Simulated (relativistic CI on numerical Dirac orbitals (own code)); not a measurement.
Radial parameters of Sg LXVII

Calculated at this level of theory: Dirac-Coulomb-Breit CI, separate exchange-only KLI orbitals for each configuration, model QED, unscaled Slater integrals (own radial code, finite nucleus).

Slater integrals F^k, G^k are unscaled and averaged over j, outside the closed core [Ar] 3d10; ζ comes from projecting the Hamiltonian with its Breit term on Σ l·s of the shell.

- 4s2 4p6 4d4: F^2(4d,4d) = 392790, F^4(4d,4d) = 267570, ζ(4d) = 388410 cm⁻¹; <r>(4d) = 0.2522, <r^2>(4d) = 0.07296 (bohr units).
- 4s2 4p6 4d3 4f: F^2(4d,4d) = 392600, F^4(4d,4d) = 267450, ζ(4d) = 388080, F^2(4d,4f) = 398320, F^4(4d,4f) = 257430, G^1(4d,4f) = 376740, G^3(4d,4f) = 268930, G^5(4d,4f) = 200430, ζ(4f) = 86504 cm⁻¹; <r>(4d) = 0.2524, <r^2>(4d) = 0.07304, <r>(4f) = 0.2299, <r^2>(4f) = 0.05952 (bohr units).
- 4s2 4p5 4d5: ζ(4p) = 3.5034e+06, F^2(4d,4d) = 392750, F^4(4d,4d) = 267540, F^2(4p,4d) = 391690, G^1(4p,4d) = 478510, G^3(4p,4d) = 306870, ζ(4d) = 387690 cm⁻¹; <r>(4p) = 0.2505, <r^2>(4p) = 0.07162, <r>(4d) = 0.2522, <r^2>(4d) = 0.07297 (bohr units).

Task: Give the Racah parameters of the d shell in 4s2 4p6 4d4.

Result: B = F²/49 − 5F⁴/441 = 4982 cm⁻¹ and C = 35F⁴/441 = 21236 cm⁻¹.

Averages of the first 10 configurations, taken without configuration mixing, which lowers the lowest level and can move excited configurations by several eV; other configurations of the list can lie among them:

```csv
Configuration,Parity,States,Average energy above the lowest level (eV)
4s2 4p6 4d4,even,210,293.6
4s2 4p6 4d3 4f,odd,1680,706.7
4s2 4p5 4d5,odd,1512,887.6
4s 4p6 4d5,even,504,1541.6
4s 4p6 4d4 4f,odd,5880,1950.9
4s2 4p6 4d2 4f 5s,odd,1260,1985.9
4s2 4p6 4d3 5s,even,240,1573.9
4s2 4p6 4d3 5p,odd,720,1865.7
4s2 4p6 4d3 5d,even,1200,2141.5
4s2 4p6 4d2 5s 5p,odd,540,3154.7
```

The calculation behind this took 2 s (wall time) on one thread of Arm Neoverse V1. The host was shared with other jobs, which can slow a run.
